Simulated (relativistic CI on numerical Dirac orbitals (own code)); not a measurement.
Rf XIII: computed level list

Calculated at this level of theory: Dirac-Coulomb-Breit CI, separate exchange-only KLI orbitals for each configuration, a model potential for QED, unscaled Slater integrals (own radial code, finite nucleus).

Configuration list (outside the closed core [Xe] 4f14 5d10 6p6): 5f⁶6s², 5f⁸, 5f⁷6s, 5f⁵6s²7s, 5f⁴6s²7s², 5f⁵6s²8s, 5f⁶7s². Levels of other configurations are missing.

The lowest level is 5f⁶6s² ⁵D0, with 44 % of that term; Hund's rules for 5f⁶6s² give ⁷F with J = 0, of which the calculation keeps J, while another term leads.

```
No.  Configuration  Term   J  E (cm⁻¹)   %  Landé g  Lifetime (s)  jj configuration (%)
  1         5f⁶6s²    ⁵D   0       0.0  44                                 5f5/2^6 (87)
  2         5f⁶6s²    ⁵D   1   16482.0  45    1.497      4.29e-03    5f5/2^5 5f7/2 (86)
  3         5f⁶6s²    ⁷F   2   28391.9  62    1.444      8.06e-03  5f5/2^4 5f7/2^2 (53)
  4         5f⁶6s²    ⁷F   3   36445.2  65    1.408      2.46e-02  5f5/2^4 5f7/2^2 (44)
  5         5f⁶6s²    ⁵G   6   41966.4  24    1.173                  5f5/2^5 5f7/2 (77)
  6         5f⁶6s²    ⁷F   4   42281.5  60    1.385      7.23e-02  5f5/2^4 5f7/2^2 (42)
  7         5f⁶6s²    ⁷F   0   44034.1  61               7.27e-04  5f5/2^4 5f7/2^2 (72)
  8         5f⁶6s²    ⁷F   5   45701.5  49    1.350      3.16e-01  5f5/2^4 5f7/2^2 (41)
  9         5f⁶6s²    ⁷F   6   56461.1  29    1.081      5.20e-03  5f5/2^4 5f7/2^2 (67)
 10         5f⁶6s²    ⁷F   1   58379.8  39    1.362      1.04e-03  5f5/2^4 5f7/2^2 (52)
 11         5f⁶6s²    ³F   2   60051.7  31    0.898      1.33e-03    5f5/2^5 5f7/2 (49)
 12         5f⁶6s²    ³G   3   63387.6  26    0.937      1.90e-03    5f5/2^5 5f7/2 (51)
 13         5f⁶6s²    ³H   4   67619.0  21    0.987      2.38e-03    5f5/2^5 5f7/2 (47)
 14         5f⁶6s²    ³I   5   67767.5  21    1.021      2.34e-03  5f5/2^4 5f7/2^2 (43)
 15         5f⁶6s²    ⁵L   7   68114.8  43    1.014      3.84e-03  5f5/2^4 5f7/2^2 (92)
 16         5f⁶6s²    ⁵D   2   69567.8  48    1.274      1.82e-03  5f5/2^4 5f7/2^2 (66)
 17         5f⁶6s²    ⁵D   3   76012.5  25    1.128      1.05e-02  5f5/2^4 5f7/2^2 (69)
 18         5f⁶6s²    ⁵L   6   76030.2  25    1.093      2.53e-03  5f5/2^3 5f7/2^3 (43)
 19         5f⁶6s²    ⁵L   8   76325.1  43    1.047      5.66e-02  5f5/2^4 5f7/2^2 (75)
 20         5f⁶6s²    ⁵G   5   76697.9  15    1.075      3.21e-03  5f5/2^4 5f7/2^2 (65)
 21         5f⁶6s²    ³M  10   76724.6  34    1.075                5f5/2^4 5f7/2^2 (90)
 22         5f⁶6s²    ⁵H   4   77237.6  28    1.080      7.35e-03  5f5/2^4 5f7/2^2 (64)
 23         5f⁶6s²    ⁵G   2   79322.5  35    1.096      1.26e-03  5f5/2^4 5f7/2^2 (69)
 24         5f⁶6s²    ⁵L   9   81357.1  46    1.083      1.84e-01  5f5/2^4 5f7/2^2 (65)
 25         5f⁶6s²    ⁵D   3   83578.8  24    1.163      1.01e-03  5f5/2^4 5f7/2^2 (59)
 26         5f⁶6s²    ⁵H   4   83841.4  25    0.982      5.99e-03  5f5/2^4 5f7/2^2 (83)
 27         5f⁶6s²    ⁵D   0   84810.2  64               8.95e-04  5f5/2^3 5f7/2^3 (53)
 28         5f⁶6s²    ⁵H   7   85136.0  26    1.105      5.22e-03  5f5/2^3 5f7/2^3 (51)
 29         5f⁶6s²    ⁵I   5   85224.7  27    1.059      4.37e-03  5f5/2^4 5f7/2^2 (80)
 30         5f⁶6s²    ⁵K   6   85597.1  28    1.063      2.24e-03  5f5/2^4 5f7/2^2 (73)
 31         5f⁶6s²    ⁵G   3   88213.4  31    0.990      8.88e-04  5f5/2^3 5f7/2^3 (62)
 32         5f⁶6s²    ⁵G   4   88244.6  24    1.025      1.56e-03  5f5/2^4 5f7/2^2 (58)
 33         5f⁶6s²    ⁵K   5   89208.6  34    1.011      1.52e-03  5f5/2^4 5f7/2^2 (45)
 34         5f⁶6s²    ⁵I   6   90119.5  24    1.063      4.60e-02  5f5/2^4 5f7/2^2 (82)
 35         5f⁶6s²    ⁵F   1   90138.1  46    0.582      5.50e-04  5f5/2^3 5f7/2^3 (58)
 36         5f⁶6s²    ⁵K   8   90500.8  25    1.044      1.29e-02  5f5/2^4 5f7/2^2 (75)
 37         5f⁶6s²    ⁵K   7   93268.3  27    1.079      1.11e-02  5f5/2^4 5f7/2^2 (61)
 38         5f⁶6s²    ⁵G   2   93899.3  57    0.666      1.18e-03  5f5/2^4 5f7/2^2 (50)
 39         5f⁶6s²    ³I   6   94118.4  21    1.084      1.72e-03  5f5/2^4 5f7/2^2 (58)
 40         5f⁶6s²    ³F   4   94544.6  31    1.135      9.73e-04  5f5/2^4 5f7/2^2 (51)
 41         5f⁶6s²    ⁵I   8   95272.4  43    1.146      9.68e-03  5f5/2^3 5f7/2^3 (56)
 42         5f⁶6s²    ⁵F   2   95620.3  23    1.173      1.78e-03  5f5/2^4 5f7/2^2 (48)
 43         5f⁶6s²    ⁵H   3   97656.4  32    0.940      1.65e-03  5f5/2^3 5f7/2^3 (54)
 44         5f⁶6s²    ³O  10   98031.6  43    1.042      3.28e-03  5f5/2^3 5f7/2^3 (87)
 45         5f⁶6s²    ⁵D   3   99194.0  23    1.211      2.24e-03  5f5/2^3 5f7/2^3 (51)
```

Energies count from the lowest computed level; lifetimes are radiative, by E1, M1, E2, M2 decay to levels of this space only; some are left blank where a channel outside the calculation adds to the decay or the decay crosses a small, uncertain gap. Filled j subshells are mostly left out of the jj labels.

The mean weight of the leading LS term, summed over parents, in these 45 levels is 35 %, and that of the leading jj configuration (from the same eigenvectors) 62 %, so jj coupling describes them better and the LS labels are nominal.

At this charge energies of transitions that change n are usually good to better than 1 %, and those within a shell (Δn = 0) to a few per cent. Terms inside the open d or f shell come out 10 to 20 % too wide with unscaled integrals. Levels and lines within the n = 5 or 6 shells can be off by up to 10 % or somewhat more, and those that change n by about 2 %, since core polarisation is missing.

LS names give the leading component of a level, which can be under half, so a name can repeat, a term be missing and a line seem to break the LS rules.

Timing: the run behind this took 2.5 s of wall time on one thread (processor not recorded).
